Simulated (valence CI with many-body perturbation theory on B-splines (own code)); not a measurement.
**Sensitivity of CI+MBPT for Rg⁷⁹⁺**

Computed by valence CI with perturbative core correlation (CI+MBPT): four valence electrons over a frozen Dirac-Fock core [Ar] 3d10, radial functions for each j: 6 s, 6 p, 5 d, 3 f, 1 g, with the one-electron correlation potential Σ1 (screened to all orders), the two-electron term Σ2, the three-electron term Σ3, Breit, model QED; selected single and double excitations, second order for the rest, scaled by the run's own slope (own B-spline code, finite nucleus).

The last digits are not significant, and no measured levels were compared; by estimate large intervals hold to a few tenths of a per cent, small ones and those within an open d or f shell to about a per cent. The start configuration was taken from a lighter ion of the sequence.

The reference run has the lowest level (4s^2 4p1/2^2) J=0 and an ionisation energy of 7441.32 eV. Its largest variational space holds 10000 state functions.

Levels are named by their leading jj configuration (3d3/2^4 stands for four electrons in 3d with j = 3/2), which in mixed levels can hold well under half, so a name can repeat and another be missing.

Changed runs:
A. correlating orbitals by l 3 3 3 2 1 → 4 4 0 0 0
B. hole-hole ladder in Σ2 on → off
C. cutoff of virtual states (hartree) 24642 → 45960
D. scale of Σ2 1 → 3 (bad on purpose)

Excitation energies of the reference run in cm⁻¹, and shifts in cm⁻¹:

| Level | Reference | A | B | C | D |
| --- | --- | --- | --- | --- | --- |
| (4s^2 4p1/2 4p3/2) J=1 | 7238650 | -104 | -187 | +50 | +10198 |
| (4s^2 4p1/2 4p3/2) J=2 | 7293660 | +338 | -158 | +50 | +9057 |
| (4s 4p1/2^2 4p3/2) J=2 | 8913200 | -27 | -150 | +45 | +8941 |
| (4s 4p1/2^2 4p3/2) J=1 | 9107430 | +587 | -83 | +45 | -2529 |
| (4s^2 4p1/2 4d3/2) J=2 | 9583810 | +1067 | -221 | +61 | +6203 |
| (4s^2 4p1/2 4d3/2) J=1 | 9866380 | +2414 | -91 | +60 | -17052 |
| (4s^2 4p1/2 4d5/2) J=2 | 11044800 | +1388 | -209 | +63 | -6713 |
| (4s^2 4p1/2 4d5/2) J=3 | 11065200 | +1920 | -184 | +63 | -4412 |
| (4s 4p1/2^2 4d3/2) J=1 | 11276800 | +1235 | -170 | +56 | +3436 |
| (4s 4p1/2^2 4d3/2) J=2 | 11338200 | +1685 | -133 | +56 | +2537 |
| (4s 4p1/2^2 4d5/2) J=3 | 12701100 | +1414 | -176 | +57 | -5615 |
| (4s 4p1/2^2 4d5/2) J=2 | 12816600 | +2346 | -112 | +57 | -9090 |
| Ionisation energy (eV) | 7441.32 | -0.13 | -0.06 | +0.0077 | +2.09 |

Timing: 5 timed runs behind this took 17 to 25 s of wall time each (median 24 s), on one thread of Intel Xeon Platinum 8375C (Ice Lake). The hosts were shared, so the times are rough.
